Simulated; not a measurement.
C3H6AlFSi (`F[C]1=C([SiH3])[CH2][AlH]1`), relaxed with RKS PBE-D4/def2-SVP from a rough embedded geometry. The force threshold is 0.03 eV/Å; the program also tests the step.

Total charge 0; spin multiplicity 1.

Start:

```xyz
12

F     2.218    0.336    1.336
C     1.080   -0.247    0.745
C     0.032    0.257   -0.053
Si   -0.293    1.855   -0.666
C    -0.697   -1.068   -0.119
Al    0.445   -2.123    0.854
H    -1.547    1.845   -1.469
H    -0.441    2.832    0.410
H     0.837    2.307   -1.615
H    -1.667   -0.999    0.324
H    -0.725   -1.408   -1.199
H     0.759   -3.587    1.452
```

Problem. How much energy does the relaxation release, and in how many steps? (Estimate.)

Solution. Computed: 138.16 kJ/mol, in 5 steps.

Problem. Which bonds change most? (Best estimate.)

Solution. The calculation gave: C5–Al6 from 1.834 to 1.993 Å; C3–Si4 from 1.743 to 1.897 Å; F1–C2 from 1.409 to 1.343 Å.

Problem. Give the relaxed structure. (An estimate is asked.)

Solution. The program gave:
```xyz
12

F     2.111    0.606    1.183
C     1.162   -0.269    0.814
C     0.088    0.081    0.035
Si   -0.220    1.827   -0.637
C    -0.825   -1.132   -0.216
Al    0.511   -2.107    0.897
H    -1.498    1.826   -1.428
H    -0.342    2.825    0.484
H     0.907    2.265   -1.535
H    -1.854   -0.992    0.178
H    -0.919   -1.391   -1.292
H     0.878   -3.539    1.516
```
